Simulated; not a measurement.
The numbers below are computed, except where a source is named.
Question: These are the eigenvalues of the occupied orbitals of an atom or ion with whole-number occupations (eV). Code: a radial shooting solver on a logarithmic mesh with Libxc functionals. Model: Dirac Kohn-Sham, LDA (Slater exchange, Perdew-Wang correlation), spin-unpolarised, spherical densities, finite nucleus; Fermi nuclear charge, rms radius of each element as measured or else 0.836 A^(1/3) + 0.57 fm.

| orbital | eigenvalue |
|---|---|
| 1s1/2 | -157049.6 |
| 2s1/2 | -30843.40 |
| 2p1/2 | -29943.31 |
| 2p3/2 | -22759.05 |
| 3s1/2 | -8106.374 |
| 3p1/2 | -7677.646 |
| 3p3/2 | -5970.491 |
| 3d3/2 | -5294.339 |
| 3d5/2 | -4976.926 |
| 4s1/2 | -2234.967 |
| 4p1/2 | -2031.368 |
| 4p3/2 | -1559.639 |
| 4d3/2 | -1238.787 |
| 4d5/2 | -1157.141 |
| 4f5/2 | -733.9917 |
| 4f7/2 | -710.7879 |
| 5s1/2 | -558.3417 |
| 5p1/2 | -471.5523 |
| 5p3/2 | -344.3281 |
| 5d3/2 | -217.3410 |
| 5d5/2 | -198.7324 |
| 6p1/2 | -84.8243 |
| 6p3/2 | -62.3745 |
| 5f5/2 | -55.7613 |
| 5f7/2 | -52.6348 |
| 6d3/2 | -31.4005 |
| 7s1/2 | -30.0964 |

Which element is it, and in what charge state? The configuration may be excited. Open shells, if any, fill j = l - 1/2 first.

Answer: Z = 104, rutherfordium, charge +3: Rf3+ in [Xe] 4f14 5d10 5f14 6p6 7s1 6d2. The list shows which subshells hold electrons but not how many an open one holds; the 1s level, -5771.5 hartree, gives Z - s = 107.4 by -(Z - s)^2/2, which with screening and relativity narrows Z to a few neighbours, and the depths of the outer levels then fix element, charge and occupations together.

The run behind this took 0.22 s (wall time) on one thread (processor not recorded).
